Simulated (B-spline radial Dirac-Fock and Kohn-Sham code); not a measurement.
## EELS cross sections of the Pu M4 (3d3/2) edge

System: the Pu atom in the configuration [Rn] 5f6 7s2. The computed values come from a radial finite-basis atomic code: the first Born approximation with generalised oscillator strengths from a Dirac-Hartree-Slater potential (longitudinal and transverse terms; continuum final states only, so no white lines or fine structure). The edge is taken at 3970.0 eV (tabulated value).

Input of the calculation (task.json; shells as n, l, electrons):

```json
{"items": [{
  "Z": 94,
  "q": 0,
  "cfg": [[1, 0, 2], [2, 0, 2], [2, 1, 6], [3, 0, 2], [3, 1, 6], [3, 2, 10], [4, 0, 2], [4, 1, 6], [4, 2, 10], [4, 3, 14], [5, 0, 2], [5, 1, 6], [5, 2, 10], [5, 3, 6], [6, 0, 2], [6, 1, 6], [7, 0, 2]],
  "A": 244,
  "rrms": 5.8948,
  "do": "eels",
  "beams": [[60, 5], [80, 5], [80, 10], [80, 20], [80, 100], [100, 5], [100, 10], [100, 20], [100, 50], [120, 20], [200, 5], [200, 20], [200, 100], [300, 5]],
  "edges": {"M4": 3970.0}
}]}
```

Run with: `python xray2_run.py task.json out`

Edge shape dσ/dE in barn per eV:

```csv
E − edge (eV),"100 kV, 50 mrad","120 kV, 20 mrad","300 kV, 5 mrad"
1,0.0913,0.0336,0.00884
3,0.156,0.0590,0.0158
6,0.261,0.100,0.0269
10,0.389,0.151,0.0406
15,0.493,0.191,0.0515
20,0.537,0.208,0.0561
30,0.560,0.217,0.0584
40,0.567,0.219,0.0590
50,0.566,0.219,0.0587
65,0.554,0.213,0.0572
80,0.542,0.208,0.0556
100,0.530,0.203,0.0541
125,0.514,0.196,0.0521
150,0.499,0.189,0.0502
200,0.474,0.178,0.0470
250,0.451,0.168,0.0440
300,0.429,0.158,0.0413
```

For the first setting the maximum lies 40 eV above the edge, a delayed edge: the centrifugal barrier keeps slow electrons of high angular momentum away from the core. The intensity 300 eV above the edge is 76 % of the maximum.
